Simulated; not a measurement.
Reaction (cleavage of the Si–B bond): `C[SiH2]B(F)S` + `OCO` → `C[SiH2]OCO` + `FBS`

Program: an electronic-structure code. Geometries: PBE0-D4/def2-TZVP. ΔE: electronic, gas phase. CBS: MP2 limit from def2 TZ/QZ plus the TZ coupled-cluster correction, frozen cores. This one scheme is used for every species. DFT in def2-TZVPP. One conformer a species, not always the lowest.

CCSD(T)/CBS gives -110.6 kJ/mol.

Problem. Another level gave -110.3 kJ/mol. Which?
A. PBE/def2-TZVPP
B. ωB97X-V/def2-TZVPP
C. HF/def2-TZVPP
D. PBE0/def2-TZVPP

Solution. B. ωB97X-V -110.3, PBE -91.0, HF/def2-TZVPP -135.6, PBE0 -98.4 kJ/mol.

Largest T1 diagnostic among the species: 0.014.

From PBE to PBE0 (25 % exact exchange), in def2-TZVPP and without D4, ΔE moves by −7.4 kJ/mol. In def2-TZVPP, CCSD(T) changes the Hartree–Fock value by +24.1 kJ/mol (the triples alone add +3.5 kJ/mol) and MP2 changes it by +17.3 kJ/mol.

CCSD(T)/CBS has its own doubt, a few kJ/mol and more with outer-core shells, so smaller differences from it don't rank the levels.

Wall times of runs on species here: CCSD(T)/def2-TZVPP single point (4 runs), 4.3 s to 3.5 min each. They ran on 2 to 4 threads of various AMD EPYC and Arm Neoverse processors (where recorded). Some shared hosts; development build.
